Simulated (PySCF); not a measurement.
Isomers of C5H9FOS, one GFN2-xTB conformer each. Single-point energies are computed at PBE0/pcSseg-1 (PySCF, gas phase, no added dispersion term), electronic only.

Question: Rank them by PBE0/pcSseg-1 energy, lowest first (kJ/mol).
A. `[O:1]=[S@@:2]1[CH2:3][CH2:4][CH2:5][C@H:6]([F:7])[CH2:8]1` with O1–S2–C3–C4 -169°, S2–C3–C4–C5 66°, C3–C4–C5–C6 -61°, C4–C5–C6–F7 -177°
B. `[CH3:1][S:2]/[C:3](=[CH:4]\[F:5])[C@@H:6]([CH3:7])[OH:8]` with C1–S2–C3–C4 21°, S2–C3–C6–C7 -60°, C3–C6–O8–H -63°
C. `[O:1]=[S@:2]([CH2:3][F:4])[CH2:5][CH:6]1[CH2:7][CH2:8]1` with O1–S2–C3–F4 -170°, O1–S2–C5–C6 -73°, S2–C5–C6–C7 -155°
D. `[CH2:1]=[C:2]([S:3][CH3:4])[C@H:5]([F:6])[CH2:7][OH:8]` with C1–C2–S3–C4 3°, C1–C2–C5–F6 22°, C2–C5–C7–O8 -171°, C5–C7–O8–H 59°
E. `[CH3:1][S@@:2](=[O:3])[CH2:4][C@H:5]1[CH2:6][C@H:7]1[F:8]` with C1–S2–C4–C5 -178°, S2–C4–C5–C6 -154°
F. `[CH3:1][CH2:2]/[C:3](=[CH:4]/[F:5])[S@@:6]([CH3:7])=[O:8]` with C1–C2–C3–C4 -69°, C2–C3–S6–C7 -101°

Answer: B (0.0), D (9.1), A (21.7), F (123.6), E (139.0), C (157.6).

As drawn, the lowest has an O–H bond and a C=C bond outside aromatic rings, which the highest lacks; the highest has a three-membered ring and an S=O bond, which the lowest lacks. Neighbours about 10 kJ/mol apart or less (CS/C(=C\F)[C@@H](C)O and C=C(SC)[C@H](F)CO) can change places with a better method, another conformer or zero-point energy. GFN2-xTB itself gives, in the same order: 86.1, 103.7, 0.0, 118.4, 115.5, 129.2. GFN2-xTB puts O=[S@@]1CCC[C@H](F)C1 lowest instead; measured from each level's own lowest isomer, the values differ by up to 94.6 kJ/mol (C=C(SC)[C@H](F)CO: 103.7 against 9.1).

Q: Which frontier levels, dipoles and rotational constants go with these structures?

A: 
| SMILES | HOMO (eV, PBE0/pcSseg-1) | LUMO (eV) | dipole (D) | A, B, C (MHz) |
| --- | --- | --- | --- | --- |
| CS/C(=C\F)[C@@H](C)O | -6.39 | 0.21 | 0.82 | 2309, 1240, 979.3 |
| C=C(SC)[C@H](F)CO | -6.53 | 0.02 | 3.28 | 2939, 978.2, 809.0 |
| O=[S@@]1CCC[C@H](F)C1 | -6.79 | 0.46 | 3.65 | 2820, 1335, 981.0 |
| CC/C(=C/F)[S@@](C)=O | -6.75 | -0.49 | 3.25 | 1723, 1625, 1071 |
| C[S@@](=O)C[C@H]1C[C@H]1F | -6.58 | 0.86 | 2.84 | 3315, 963.5, 903.2 |
| O=[S@](CF)CC1CC1 | -6.82 | 0.31 | 2.20 | 2871, 989.8, 820.7 |

Q: As an exercise, what shares would exp(−E/RT) give at 1000 K from these electronic energies alone (no entropy, no degeneracies)?

A: RT = 8.314 kJ/mol: CS/C(=C\F)[C@@H](C)O 71.0 %, C=C(SC)[C@H](F)CO 23.8 %, O=[S@@]1CCC[C@H](F)C1 5.2 %, CC/C(=C/F)[S@@](C)=O under 0.1 %, C[S@@](=O)C[C@H]1C[C@H]1F under 0.1 %, O=[S@](CF)CC1CC1 under 0.1 %.

Run times: 6 timed runs behind this (PBE0/pcSseg-1 NMR shielding; inputs of 17 atoms) needed 24 to 49 s of wall time each (median 28 s), on one thread of AMD EPYC 7R43 or Arm Neoverse V1 (where recorded). Some hosts were shared with other jobs, which can slow a run.
